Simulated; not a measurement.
Results of a calculation; reference values are marked as such.
All-electron atom: the protactinium ion Pa+ in [Rn] 5f2 7s2.

Code: a radial shooting solver on a logarithmic mesh with Libxc functionals. Model: scalar-relativistic Kohn-Sham, r2SCAN, spin-polarised, spherical densities, finite nucleus; open shells are filled with parallel spins first (spin-orbit coupling, left out, can overturn this in heavy ions); meta-GGA in the generalised Kohn-Sham scheme; Fermi nuclear charge, rms radius 5.6995 fm.

Energy parts (eV):
total: -739976.24
kinetic: 865374.97
electron-nucleus: -1868149.28
Hartree: 275390.21
exchange-correlation: -12592.14

Orbitals (lengths in bohr, moments of r in powers of bohr; <r^-3> diverges for s and p1/2; r(90%) holds 90 % of the orbital's charge):
orbital	occ.	eigenvalue (eV)	r(90%)	<r^-3>	<1/r>
1s up	1	-113024.6	0.0257	-	120.2
1s down	1	-113024.6	0.0257	-	120.2
2s up	1	-21087.19	0.0910	-	28.35
2s down	1	-21087.20	0.0910	-	28.35
2p up	3	-17592.63	0.0885	45370	23.82
2p down	3	-17592.64	0.0885	45370	23.82
3s up	1	-5323.773	0.221	-	10.47
3s down	1	-5323.552	0.221	-	10.47
3p up	3	-4347.220	0.231	10980	9.190
3p down	3	-4346.993	0.231	10980	9.191
3d up	5	-3481.233	0.217	1229	8.528
3d down	5	-3481.064	0.217	1229	8.528
4s up	1	-1360.356	0.466	-	4.558
4s down	1	-1360.244	0.466	-	4.558
4p up	3	-1039.989	0.506	2867	4.027
4p down	3	-1039.911	0.506	2866	4.027
4d up	5	-710.2064	0.538	292.0	3.635
4d down	5	-710.1139	0.538	291.9	3.635
4f up	7	-359.4691	0.562	64.63	3.285
4f down	7	-359.2799	0.562	64.62	3.285
5s up	1	-306.4073	0.966	-	2.033
5s down	1	-305.7473	0.965	-	2.036
5p up	3	-208.5035	1.10	656.8	1.759
5p down	3	-207.5381	1.09	660.5	1.763
5d up	5	-102.8417	1.32	54.26	1.454
5d down	5	-101.5274	1.32	54.69	1.458
5f up	2	-9.8434	2.50	4.868	0.8758
5f down	0	-8.3900	2.60	4.772	0.8639
6s up	1	-54.6741	2.15	-	0.8705
6s down	1	-53.3551	2.16	-	0.8647
6p up	3	-30.7803	2.65	108.8	0.7005
6p down	3	-29.7732	2.68	105.9	0.6935
7s up	1	-9.8800	5.38	-	0.3323
7s down	1	-9.6064	5.50	-	0.3251

The highest occupied level is 7s down at -9.606 eV. The electron density at the nucleus is 6.296e+06 e/bohr^3 (large components only). The spin density at the nucleus is 6.65 e/bohr^3 (1s 0.07, 2s -0.14, 3s -5.11, 4s 6.42, 5s -24.30, 6s 21.00, 7s 8.71). For comparison, the ionisation energy in NIST's Atomic Spectra Database is 11.9 eV (semi-empirical). In exact Kohn-Sham theory the highest level is minus the ionisation energy, but local and semilocal functionals leave it too shallow, through self-interaction and a potential that decays too fast; potentials with the right tail come closer.

The run behind this took 0.3 s of wall time on one thread (processor not recorded).
